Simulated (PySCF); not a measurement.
PySCF input for BH₂Br, SMILES BBr, M06-2X/def2-TZVPD. Geometry optimised at B3LYP-D3(BJ)/def2-TZVP.

```python
import numpy as np
from pyscf import gto, scf, dft, lo
from pyscf.data import radii
from pyscf.prop.polarizability import rks as pol

mol = gto.M(
    atom='''
    B     0.00000000    0.00000000    1.55962366
    H     0.00000000    1.04714748    2.11107198
    H     0.00000000   -1.04714748    2.11107198
    Br    0.00000000    0.00000000   -0.34343607
    ''',
    basis='def2-TZVPD',
    charge=0,
    spin=0,
    symmetry=True,
    max_memory=1600,
    verbose=4,
)
mf = dft.RKS(mol, xc='m06-2x').density_fit(auxbasis='def2-universal-jkfit')
mf.grids.level = 4
mf.conv_tol = 1e-10
mf.max_cycle = 100
mf.kernel()
mf.analyze()

# [left out here: the lines that compute and print the populations, bond orders and multipoles]
```

Program output:

```
PySCF version 2.14.0

[INPUT] verbose = 4
[INPUT] num. atoms = 4
[INPUT] num. electrons = 42
[INPUT] charge = 0
[INPUT] spin (= nelec alpha-beta = 2S) = 0
[INPUT] symmetry True subgroup None
[INPUT] Mole.unit = angstrom
[INPUT] Symbol           X                Y                Z      unit          X                Y                Z       unit  Magmom
[INPUT]  1 B      0.000000000000   0.000000000000   1.559623660000 AA    0.000000000000   0.000000000000   2.947261574792 Bohr   0.0
[INPUT]  2 H      0.000000000000   1.047147480000   2.111071980000 AA    0.000000000000   1.978821949228   3.989347871443 Bohr   0.0
[INPUT]  3 H      0.000000000000  -1.047147480000   2.111071980000 AA    0.000000000000  -1.978821949228   3.989347871443 Bohr   0.0
[INPUT]  4 Br     0.000000000000   0.000000000000  -0.343436070000 AA    0.000000000000   0.000000000000  -0.649000113597 Bohr   0.0

nuclear repulsion = 67.2668316247768
point group symmetry = C2v
symmetry origin: [ 0.00000000e+00  0.00000000e+00 -8.54876102e-09]
symmetry axis x: [1. 0. 0.]
symmetry axis y: [0. 1. 0.]
symmetry axis z: [0. 0. 1.]
num. orbitals of irrep A1 = 49
num. orbitals of irrep A2 = 12
num. orbitals of irrep B1 = 23
num. orbitals of irrep B2 = 28
number of shells = 42
number of NR pGTOs = 186
number of NR cGTOs = 112
basis = def2-TZVPD
ecp = {}


******** <class 'pyscf.df.df_jk.DFSymAdaptedRKS'> ********
method = DFSymAdaptedRKS
initial guess = minao
damping factor = 0
level_shift factor = 0
DIIS = <class 'pyscf.scf.diis.CDIIS'>
diis_start_cycle = 1
diis_space = 8
diis_damp = 0
SCF conv_tol = 1e-10
SCF conv_tol_grad = None
SCF max_cycles = 100
direct_scf = False
XC library pyscf.dft.libxc version 7.1.2
    S. Lehtola, C. Steigemann, M. J. T. Oliveira, and M. A. L. Marques,  SoftwareX 7, 1–5 (2018)
XC functionals = m06-2x
    Y. Zhao and D. G. Truhlar,  Theor. Chem. Acc. 120, 215 (2008)
    Y. Zhao and D. G. Truhlar,  Theor. Chem. Acc. 120, 215 (2008)
radial grids:
[...]
One-electron Energy =                -3750.429542254296393
Two-electron Energy =                 1082.914674250889448
Two-electron Coulomb Energy =         1179.098756388001448
DFT Exchange-Correlation Energy =      -96.184082137111943
HOMO-LUMO gap [eV] =                     8.330030481591857
Wave-function symmetry = A1
occupancy for each irrep:     A1   A2   B1   B2
                              11    1    4    5
**** MO energy ****
MO #1 (A1 #1), energy= -485.380605721313 occ= 2
MO #2 (A1 #2), energy= -63.3656452385771 occ= 2
MO #3 (A1 #3), energy= -57.1842406418618 occ= 2
MO #4 (B1 #1), energy= -57.1835791624042 occ= 2
MO #5 (B2 #1), energy= -57.1827609265096 occ= 2
MO #6 (A1 #4), energy= -9.03172788639825 occ= 2
MO #7 (A1 #5), energy= -7.1077693612816 occ= 2
MO #8 (A1 #6), energy= -6.85290981977131 occ= 2
MO #9 (B1 #2), energy= -6.85004264562598 occ= 2
MO #10 (B2 #2), energy= -6.84711432110022 occ= 2
MO #11 (A1 #7), energy= -2.88726098819101 occ= 2
MO #12 (B1 #3), energy= -2.88634835056996 occ= 2
MO #13 (B2 #3), energy= -2.8836638584684 occ= 2
MO #14 (A2 #1), energy= -2.88096394712366 occ= 2
MO #15 (A1 #8), energy= -2.8805842814799 occ= 2
MO #16 (A1 #9), energy= -0.878855421792217 occ= 2
MO #17 (A1 #10), energy= -0.590678925143637 occ= 2
MO #18 (B2 #4), energy= -0.464708383777205 occ= 2
MO #19 (A1 #11), energy= -0.433378153927414 occ= 2
MO #20 (B1 #4), energy= -0.383457288168552 occ= 2
MO #21 (B2 #5), energy= -0.346645490878049 occ= 2
MO #22 (B1 #5), energy= -0.0405225144346808 occ= 0
MO #23 (A1 #12), energy= 0.00701421199182661 occ= 0
MO #24 (A1 #13), energy= 0.0229522142532179 occ= 0
MO #25 (B2 #6), energy= 0.031697467607489 occ= 0
MO #26 (B1 #6), energy= 0.0355395260383098 occ= 0
MO #27 (A1 #14), energy= 0.0689193982662442 occ= 0
MO #28 (A1 #15), energy= 0.0912210962822293 occ= 0
MO #29 (B2 #7), energy= 0.10252450423275 occ= 0
MO #30 (A2 #2), energy= 0.104960639973424 occ= 0
MO #31 (A1 #16), energy= 0.120021336478382 occ= 0
MO #32 (B1 #7), energy= 0.137942894367804 occ= 0
MO #33 (B2 #8), energy= 0.163455958977201 occ= 0
MO #34 (A1 #17), energy= 0.165139788327774 occ= 0
MO #35 (A1 #18), energy= 0.175135388443738 occ= 0
MO #36 (A1 #19), energy= 0.195654576531624 occ= 0
MO #37 (A2 #3), energy= 0.19677211644534 occ= 0
MO #38 (B2 #9), energy= 0.197921420731791 occ= 0
MO #39 (B1 #8), energy= 0.210917881724767 occ= 0
MO #40 (B1 #9), energy= 0.223326136628661 occ= 0
MO #41 (A1 #20), energy= 0.22675423165853 occ= 0
MO #42 (A1 #21), energy= 0.254951171316771 occ= 0
MO #43 (B2 #10), energy= 0.279266510608933 occ= 0
MO #44 (A2 #4), energy= 0.321887352834194 occ= 0
MO #45 (B1 #10), energy= 0.322111886455542 occ= 0
MO #46 (A1 #22), energy= 0.322592105567761 occ= 0
MO #47 (B2 #11), energy= 0.326912984499431 occ= 0
MO #48 (A1 #23), energy= 0.360556943447152 occ= 0
MO #49 (A1 #24), energy= 0.422725513109608 occ= 0
MO #50 (B2 #12), energy= 0.428021114996727 occ= 0
MO #51 (B2 #13), energy= 0.45092279443795 occ= 0
MO #52 (B1 #11), energy= 0.469056158926095 occ= 0
MO #53 (A1 #25), energy= 0.489515249562709 occ= 0
MO #54 (A2 #5), energy= 0.498462793290578 occ= 0
MO #55 (B1 #12), energy= 0.498541293821695 occ= 0
MO #56 (A1 #26), energy= 0.533018020578925 occ= 0
MO #57 (B2 #14), energy= 0.533834508164143 occ= 0
MO #58 (A1 #27), energy= 0.592789963267817 occ= 0
MO #59 (A2 #6), energy= 0.607131440469592 occ= 0
MO #60 (A1 #28), energy= 0.626457941382894 occ= 0
MO #61 (B1 #13), energy= 0.678607598623533 occ= 0
MO #62 (B2 #15), energy= 0.695597681273993 occ= 0
MO #63 (A1 #29), energy= 0.720403944336926 occ= 0
MO #64 (A1 #30), energy= 0.853852934297169 occ= 0
MO #65 (B2 #16), energy= 0.907697934172965 occ= 0
MO #66 (B1 #14), energy= 0.992746519341634 occ= 0
MO #67 (A1 #31), energy= 1.06508795058713 occ= 0
MO #68 (A1 #32), energy= 1.15789995662982 occ= 0
MO #69 (B2 #17), energy= 1.18967310045382 occ= 0
MO #70 (A1 #33), energy= 1.33161198968264 occ= 0
MO #71 (B1 #15), energy= 1.41354452708085 occ= 0
MO #72 (B2 #18), energy= 1.41470823617865 occ= 0
MO #73 (A2 #7), energy= 1.43758935096682 occ= 0
MO #74 (A1 #34), energy= 1.45143799709544 occ= 0
MO #75 (A1 #35), energy= 1.53231902634467 occ= 0
MO #76 (B1 #16), energy= 1.54170801507106 occ= 0
MO #77 (A2 #8), energy= 1.54618535192142 occ= 0
MO #78 (B2 #19), energy= 1.5570119750831 occ= 0
MO #79 (B1 #17), energy= 1.58621198191649 occ= 0
MO #80 (A1 #36), energy= 1.6350133456801 occ= 0
MO #81 (B2 #20), energy= 1.6608683975074 occ= 0
MO #82 (B1 #18), energy= 1.67191145181373 occ= 0
MO #83 (A2 #9), energy= 1.78636506137058 occ= 0
MO #84 (A1 #37), energy= 1.7934296197701 occ= 0
MO #85 (B1 #19), energy= 1.81412129896214 occ= 0
MO #86 (B2 #21), energy= 1.81690537067633 occ= 0
MO #87 (B2 #22), energy= 1.84036998176062 occ= 0
MO #88 (A1 #38), energy= 1.8588264103259 occ= 0
MO #89 (A2 #10), energy= 1.91078318457743 occ= 0
MO #90 (A1 #39), energy= 1.91439774289267 occ= 0
MO #91 (B1 #20), energy= 1.95375590525437 occ= 0
MO #92 (B2 #23), energy= 1.95981987939653 occ= 0
MO #93 (A1 #40), energy= 1.98085644914778 occ= 0
MO #94 (A1 #41), energy= 2.22559501164052 occ= 0
MO #95 (B2 #24), energy= 2.23184486685675 occ= 0
MO #96 (B1 #21), energy= 2.33573590614542 occ= 0
MO #97 (A1 #42), energy= 2.35266000254202 occ= 0
MO #98 (A2 #11), energy= 2.42197538373104 occ= 0
MO #99 (B1 #22), energy= 2.43327762246798 occ= 0
MO #100 (A1 #43), energy= 2.81527823510619 occ= 0
MO #101 (B2 #25), energy= 2.84667601710454 occ= 0
MO #102 (B2 #26), energy= 2.9976259150379 occ= 0
MO #103 (A1 #44), energy= 3.07960194609535 occ= 0
MO #104 (B2 #27), energy= 3.10198844462032 occ= 0
MO #105 (A1 #45), energy= 3.47826476889464 occ= 0
MO #106 (A2 #12), energy= 4.19176318364567 occ= 0
MO #107 (A1 #46), energy= 4.20480001901183 occ= 0
MO #108 (B1 #23), energy= 4.25290314444088 occ= 0
MO #109 (B2 #28), energy= 4.31263099997704 occ= 0
MO #110 (A1 #47), energy= 4.40842210604702 occ= 0
MO #111 (A1 #48), energy= 7.81748054034004 occ= 0
MO #112 (A1 #49), energy= 14.4439404018118 occ= 0
 ** Mulliken pop on meta-lowdin orthogonal AOs  **
 ** Mulliken pop  **
pop of  0 B 1s            1.99982
pop of  0 B 2s            0.94692
pop of  0 B 3s            0.00623
pop of  0 B 4s            0.00039
pop of  0 B 5s            0.00008
pop of  0 B 6s            0.00016
pop of  0 B 2px           0.20619
pop of  0 B 2py           1.06913
pop of  0 B 2pz           0.75353
pop of  0 B 3px           0.00015
pop of  0 B 3py           0.00777
pop of  0 B 3pz           0.00816
pop of  0 B 4px           0.00009
pop of  0 B 4py           0.00033
pop of  0 B 4pz           0.00005
pop of  0 B 3dxy          0.00000
pop of  0 B 3dyz          0.00222
pop of  0 B 3dz^2         0.00387
pop of  0 B 3dxz          0.00328
pop of  0 B 3dx2-y2       0.00160
pop of  0 B 4dxy          0.00000
pop of  0 B 4dyz          0.00040
pop of  0 B 4dz^2         0.00009
pop of  0 B 4dxz          0.00001
pop of  0 B 4dx2-y2       0.00025
pop of  0 B 5dxy          0.00000
pop of  0 B 5dyz          0.00003
pop of  0 B 5dz^2         0.00001
pop of  0 B 5dxz          0.00008
pop of  0 B 5dx2-y2       0.00007
pop of  0 B 4f-3          0.00026
pop of  0 B 4f-2          0.00000
pop of  0 B 4f-1          0.00035
pop of  0 B 4f+0          0.00109
pop of  0 B 4f+1          0.00028
pop of  0 B 4f+2          0.00028
pop of  0 B 4f+3          0.00001
pop of  1 H 1s            0.96107
pop of  1 H 2s            0.00494
pop of  1 H 3s            0.00149
pop of  1 H 2px           0.00004
pop of  1 H 2py           0.00147
pop of  1 H 2pz           0.00115
pop of  1 H 3px           0.00005
pop of  1 H 3py           0.00066
pop of  1 H 3pz           0.00119
pop of  2 H 1s            0.96107
pop of  2 H 2s            0.00494
pop of  2 H 3s            0.00149
pop of  2 H 2px           0.00004
pop of  2 H 2py           0.00147
pop of  2 H 2pz           0.00115
pop of  2 H 3px           0.00005
pop of  2 H 3py           0.00066
pop of  2 H 3pz           0.00119
pop of  3 Br 1s           1.99997
pop of  3 Br 2s           1.99917
pop of  3 Br 3s           1.99818
pop of  3 Br 4s           1.86470
pop of  3 Br 5s           0.00434
pop of  3 Br 6s           0.00197
pop of  3 Br 7s           0.00079
pop of  3 Br 2px          1.99998
pop of  3 Br 2py          1.99998
pop of  3 Br 2pz          1.99998
pop of  3 Br 3px          1.99983
pop of  3 Br 3py          1.99986
pop of  3 Br 3pz          1.99979
pop of  3 Br 4px          1.78619
pop of  3 Br 4py          1.96262
pop of  3 Br 4pz          1.40147
pop of  3 Br 5px          0.00004
pop of  3 Br 5py          0.00435
pop of  3 Br 5pz          0.00390
pop of  3 Br 6px          0.00036
pop of  3 Br 6py          0.00034
pop of  3 Br 6pz          0.00023
pop of  3 Br 7px          0.00003
pop of  3 Br 7py          0.00004
pop of  3 Br 7pz          0.00049
pop of  3 Br 3dxy         1.99997
pop of  3 Br 3dyz         1.99997
pop of  3 Br 3dz^2        1.99997
pop of  3 Br 3dxz         1.99997
pop of  3 Br 3dx2-y2      1.99997
pop of  3 Br 4dxy         0.00000
pop of  3 Br 4dyz         0.00069
pop of  3 Br 4dz^2        0.00749
pop of  3 Br 4dxz         0.00286
pop of  3 Br 4dx2-y2      0.00002
pop of  3 Br 5dxy         0.00001
pop of  3 Br 5dyz         0.00063
pop of  3 Br 5dz^2        0.00012
pop of  3 Br 5dxz         0.00002
pop of  3 Br 5dx2-y2      0.00001
pop of  3 Br 6dxy         0.00001
pop of  3 Br 6dyz         0.00028
pop of  3 Br 6dz^2        0.00017
pop of  3 Br 6dxz         0.00006
pop of  3 Br 6dx2-y2      0.00001
pop of  3 Br 7dxy         0.00000
pop of  3 Br 7dyz         0.00007
pop of  3 Br 7dz^2        0.00018
pop of  3 Br 7dxz         0.00003
pop of  3 Br 7dx2-y2      0.00001
pop of  3 Br 4f-3         0.00001
pop of  3 Br 4f-2         0.00000
pop of  3 Br 4f-1         0.00024
pop of  3 Br 4f+0         0.00093
pop of  3 Br 4f+1         0.00033
pop of  3 Br 4f+2         0.00001
pop of  3 Br 4f+3         0.00001
 [note: PySCF takes these on meta-Lowdin orbitals]
 ** Mulliken atomic charges  **
charge of    0B =     -0.01319
charge of    1H =      0.02794
charge of    2H =      0.02794
charge of    3Br =     -0.04269
Dipole moment(X, Y, Z, Debye):  0.00000,  0.00000,  0.77621
Mulliken charges [ 0.1655  0.0302  0.0302 -0.2258] spin [0. 0. 0. 0.]
lowdin charges [-0.5387 -0.0374 -0.0374  0.6135] spin [0. 0. 0. 0.]
meta_lowdin charges [-0.0132  0.0279  0.0279 -0.0427] spin [0. 0. 0. 0.]
IAO charges [-0.0462  0.0246  0.0246 -0.003 ] spin [0. 0. 0. 0.]
bond order B1-H2: Mayer 0.997, Wiberg (Lowdin) 0.957
bond order B1-H3: Mayer 0.997, Wiberg (Lowdin) 0.957
bond order H2-H3: Mayer -0.013, Wiberg (Lowdin) 0.146
bond order B1-Br4: Mayer 1.066, Wiberg (Lowdin) 2.471
bond order H2-Br4: Mayer 0.003, Wiberg (Lowdin) 0.225
bond order H3-Br4: Mayer 0.003, Wiberg (Lowdin) 0.225
dipole / D [ 0.     -0.      0.7762] traceless quadrupole (Buckingham) / D A [[ 0.3403  0.      0.    ]
 [ 0.     -1.9208 -0.    ]
 [ 0.     -0.      1.5805]]
ESP charges [ 0.1781 -0.0334 -0.0334 -0.1114]
Isotropic polarizability 36.8074599884
Polarizability anisotropy 15.3499443022
```

Self-consistency was reached.

Cost: about 40 core-seconds (a rough figure).
